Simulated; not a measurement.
Input (B3LYP-D3(BJ)/def2-TZVP):

Input:
```yaml
crystal:
  periodic: [false, false, false]
  atoms:
    - {symbol: Si, position_ang: [-0.00053054, 0.00171016, 1.04963942]}
    - {symbol: Br, position_ang: [1.14626136, -1.66081466, -0.54647141]}
    - {symbol: Br, position_ang: [-1.14236690, 1.68919927, -0.52243214]}
basis:
  gaussian:
    orbitals: def2-TZVP
hamiltonian:
  xc: b3lyp
  dispersion: d3bj
total_charge: -1
magnetization: {spin_polarized: true, initial_magnetization: 1}
relax: {f_tol: 0.002, max_steps: 150}
```

Output:

```
WARN dft: RAYON_NUM_THREADS=1 ignored (pool sized by the plan → 1); use --threads N
Functional definition: B3LYP
integrals: 0.08 GiB planned
924 factors; integrals over basis functions are off by at most 3.6e-4 eV
mean field: 1.18 GiB planned
mean field evaluation 1: about -147975.0198 eV, gradient 1.4e1 eV
mean field evaluation 2: about -147975.0167 eV, gradient 1.4e1 eV
mean field evaluation 4: about -147975.5126 eV, gradient 5.1e-1 eV
mean field evaluation 8: about -147975.5476 eV, gradient 2.3e-2 eV
mean field evaluation 16: about -147975.5476 eV, gradient 5.8e-5 eV
mean field -147975.54763763 eV, -5438.0010742543 hartree, gradient 5.8e-5 eV, S^2 0.755754; 0 other end points of the search recorded, 0 dependent functions left out
the calculation of the forces begins
reference -147975.54784322 eV, -5438.0010818096 hartree; 43, 42 occupied and 90, 91 virtual orbitals, 924 factors
relax step   1: F+E_penalty+E_count = -147975.74581330 eV  Δ(F+E_penalty+E_count) = +0.000e0 eV  max|allowed force component| = 7.817e-1 eV/Å  Δτ_max = 0.0000 Å  (33 SCF iters, accepted)
these checks for a lower state are left out or cut short: starts, cluster_reference, orbital_swaps, neighbouring_geometries, increment
integrals: 0.09 GiB planned
924 factors; integrals over basis functions are off by at most 3.4e-4 eV
mean field: 1.18 GiB planned
mean field -147975.64063805 eV, -5438.0044919567 hartree, gradient 1.6e-5 eV, S^2 0.755959; 0 other end points of the search recorded, 0 dependent functions left out
the calculation of the forces begins
reference -147975.64084233 eV, -5438.0044994638 hartree; 43, 42 occupied and 90, 91 virtual orbitals, 924 factors
relax step   2: F+E_penalty+E_count = -147975.84858236 eV  Δ(F+E_penalty+E_count) = -1.028e-1 eV  max|allowed force component| = 2.742e-1 eV/Å  Δτ_max = 0.1235 Å  (36 SCF iters, accepted)
these checks for a lower state are left out or cut short: starts, cluster_reference, orbital_swaps, neighbouring_geometries, increment
integrals: 0.09 GiB planned
924 factors; integrals over basis functions are off by at most 3.5e-4 eV
mean field: 1.18 GiB planned
mean field evaluation 32: about -147975.6442 eV, gradient 1.2e-3 eV
mean field -147975.64421559 eV, -5438.0046234287 hartree, gradient 1.4e-5 eV, S^2 0.756078; 0 other end points of the search recorded, 0 dependent functions left out
the calculation of the forces begins
reference -147975.64441882 eV, -5438.0046308973 hartree; 43, 42 occupied and 90, 91 virtual orbitals, 924 factors
relax step   3: F+E_penalty+E_count = -147975.85586476 eV  Δ(F+E_penalty+E_count) = -7.282e-3 eV  max|allowed force component| = 1.179e-1 eV/Å  Δτ_max = 0.0460 Å  (35 SCF iters, accepted)
these checks for a lower state are left out or cut short: starts, cluster_reference, orbital_swaps, neighbouring_geometries, increment
integrals: 0.09 GiB planned
924 factors; integrals over basis functions are off by at most 3.5e-4 eV
mean field: 1.19 GiB planned
mean field -147975.64623924 eV, -5438.0046977966 hartree, gradient 1.3e-5 eV, S^2 0.756042; 0 other end points of the search recorded, 0 dependent functions left out
the calculation of the forces begins
reference -147975.64644276 eV, -5438.0047052759 hartree; 43, 42 occupied and 90, 91 virtual orbitals, 924 factors
relax step   4: F+E_penalty+E_count = -147975.85706678 eV  Δ(F+E_penalty+E_count) = -1.202e-3 eV  max|allowed force component| = 1.151e-3 eV/Å  Δτ_max = 0.0103 Å  (37 SCF iters, accepted)
these checks for a lower state are left out or cut short: starts, cluster_reference, orbital_swaps, neighbouring_geometries, increment
integrals: 0.09 GiB planned
924 factors; integrals over basis functions are off by at most 3.5e-4 eV
mean field: 1.19 GiB planned
mean field -147975.64631686 eV, -5438.0047006491 hartree, gradient 3.1e-5 eV, S^2 0.756044; 0 other end points of the search recorded, 0 dependent functions left out
the calculation of the forces begins
reference -147975.64652039 eV, -5438.0047081287 hartree; 43, 42 occupied and 90, 91 virtual orbitals, 924 factors
relax step   5: F+E_penalty+E_count = -147975.85706753 eV  Δ(F+E_penalty+E_count) = -7.448e-7 eV  max|allowed force component| = 1.212e-3 eV/Å  Δτ_max = 0.0011 Å  (25 SCF iters, accepted)
integrals: 0.09 GiB planned
924 factors; integrals over basis functions are off by at most 3.5e-4 eV
mean field: 1.19 GiB planned
mean field evaluation 64: about -147975.6463 eV, gradient 2.0e-4 eV
mean field -147975.64631686 eV, -5438.0047006491 hartree, gradient 3.1e-5 eV, S^2 0.756044; 1 other end points of the search recorded, 0 dependent functions left out
the calculation of the forces begins
reference -147975.64652039 eV, -5438.0047081287 hartree; 43, 42 occupied and 90, 91 virtual orbitals, 924 factors
Total energy: -147975.85727106 eV, -5438.0124530727 hartree
Atom 0 at    -0.000365     0.001618     1.034839 Å, force     0.000014    -0.000033     0.001212 eV/Å
Atom 1 at     1.057126    -1.530418    -0.538032 Å, force    -0.000291     0.000431    -0.000592 eV/Å
Atom 2 at    -1.053397     1.558894    -0.516072 Å, force     0.000277    -0.000399    -0.000621 eV/Å
Dipole moment:     0.000252     0.001457    -0.179532 e Å
```
